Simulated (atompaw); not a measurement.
Rb: PAW (atompaw) pseudisation with PBEsol, scalar-relativistic reference atom.

atompaw 4.2.0.5 input, output lines left out:

```
Rb 37
GGA-PBESOL scalarrelativistic loggrid 1500 logderivrange -4 5 226
5 5 4 0 0 0
5 0 0
5 1 1
4 2 0
0 0 0
c
c
c
v
v
c
c
v
v
c
v
2
3.00 2.30 2.15 1.28
n
n
y
0.8
n
custom rrkj gramschmidtortho sinc
bessel
2.25
2.30
2.05
2.45
3.00
3.00
```

All-electron outer shells of the reference configuration (PBEsol, scalar-relativistic, ld1.x):

| shell | level (eV) | outermost node (bohr) | outermost maximum (bohr) |
| --- | --- | --- | --- |
| 3p | -226.13 | 0.19 | 0.44 |
| 3d | -105.46 | – | 0.39 |
| 4s | -33.37 | 0.62 | 1.25 |
| 4p | -17.41 | 0.64 | 1.42 |
| 5s | -2.85 | 1.78 | 4.27 |
| 5p | -1.33 | 2.18 | 6.37 |
| 4d | -0.59 | 0.70 | 6.21 |

Q: Estimate the cutoffs (Ry, on a coarse ladder) from which the occupation-weighted sum of valence levels, in a spherical-Bessel basis at the reference potential, stays within 10 and 1 mRy of its value at 400 Ry.

A: 18 Ry and 30 Ry.

Q: What does a ghost test show?

A: No extra level below or beside the all-electron valence levels (s, p, d, f tested).

Q: Is the overlap operator S = 1 + Σ q|β⟩⟨β| positive definite (Bessel basis up to 400 Ry)?

A: Yes: its lowest eigenvalue is 0.17 (s channel).

The atompaw run behind this took 8.2 s of wall time on one thread (processor not recorded).
